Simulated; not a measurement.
Results of a calculation; reference values are marked as such.
Exchange energies: the exact (Fock) value of the Kohn-Sham orbitals and density-functional approximations, as 100 (|E| - |E exact|)/|E exact|, negative where the magnitude is too small. Species: Zr4+ [Kr]; Kr3+ [Ar] 3d10 4s2 4p3; Bh [Rn] 5f14 6d5 7s2; Ag [Kr] 4d10 5s1; Og [Rn] 5f14 6d10 7s2 7p6. Level of theory: non-relativistic Kohn-Sham, r2SCAN, spin-polarised, spherical densities, point nucleus; meta-GGA in the generalised Kohn-Sham scheme (a radial shooting solver on a logarithmic mesh with Libxc functionals). Every spin shell is full or empty, so the densities are truly spherical. Functionals are evaluated on that one density, not self-consistently.

| functional | Zr4+ | Kr3+ | Bh | Ag | Og |
|---|---|---|---|---|---|
| exact (hartree) | -109.473 | -92.7908 | -553.145 | -143.939 | -645.786 |
| LDA | -5.40 | -5.56 | -3.34 | -4.95 | -3.23 |
| OPTX | +0.94 | +0.91 | +2.22 | +1.19 | +2.28 |
| SOGGA | -2.52 | -2.54 | -1.61 | -2.30 | -1.58 |
| B86b | -0.01 | +0.07 | -0.04 | +0.03 | -0.07 |
| APBE | +0.33 | +0.43 | +0.17 | +0.35 | +0.13 |
| revTPSS | -0.88 | -0.80 | -0.89 | -0.88 | -0.91 |
| SCAN | +0.22 | +0.25 | -0.03 | +0.21 | -0.09 |
| Tao-Mo | -0.75 | -0.66 | -0.83 | -0.76 | -0.85 |

Timing: 5 timed runs behind this took 0.17 to 0.42 s of wall time each (median 0.27 s), on one thread (processor not recorded).
